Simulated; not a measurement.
Input (PBE/def2-TZVPD):

Input:
```yaml
crystal:
  periodic: [false, false, false]
  atoms:
    - {symbol: Zr, position_ang: [-0.00000000, -0.00000000, -0.04556062]}
    - {symbol: H, position_ang: [0.00000000, 0.00000000, 1.82242497]}
basis:
  gaussian:
    orbitals: def2-TZVPD
hamiltonian:
  xc: {name: PBE}
magnetization: {spin_polarized: true, initial_magnetization: 3}
output: {forces: true}
```

Output:

```
Functional definition: PBE
integrals: 0.01 GiB planned
372 factors; their error is unknown
mean field: 0.12 GiB planned
mean field evaluation 1: about -1289.6212 eV, gradient 1.8e1 eV
mean field evaluation 2: about -1284.7126 eV, gradient 3.0e1 eV
mean field evaluation 4: about -1292.3922 eV, gradient 4.1e0 eV
mean field evaluation 8: about -1292.5046 eV, gradient 1.0e-1 eV
mean field evaluation 16: about -1292.7287 eV, gradient 8.0e-2 eV
mean field evaluation 32: about -1292.5374 eV, gradient 4.1e0 eV
mean field evaluation 64: about -1292.4836 eV, gradient 3.9e0 eV
mean field evaluation 96: about -1292.6516 eV, gradient 2.3e-1 eV
mean field evaluation 128: about -1292.5859 eV, gradient 8.6e-1 eV
mean field evaluation 160: about -1292.7089 eV, gradient 6.5e-1 eV
mean field evaluation 192: about -1292.6815 eV, gradient 7.7e-1 eV
mean field -1292.72885349 eV, -47.5069091228 hartree, gradient 1.0e-5 eV, S^2 3.754888; 19 other end points of the search recorded, 0 dependent functions left out
the calculation of the forces begins
reference -1292.72889320 eV, -47.5069105820 hartree; 8, 5 occupied and 41, 44 virtual orbitals, 372 factors
Total energy: -1292.72889320 eV, -47.5069105820 hartree
Atom 0 at    -0.000000    -0.000000    -0.045561 Å, force     0.000002    -0.000001     0.070131 eV/Å
Atom 1 at     0.000000     0.000000     1.822425 Å, force    -0.000002     0.000001    -0.070131 eV/Å
Dipole moment:    -0.000001     0.000001    -0.527718 e Å
```

The spin state was set by rule; other spins were not relaxed.
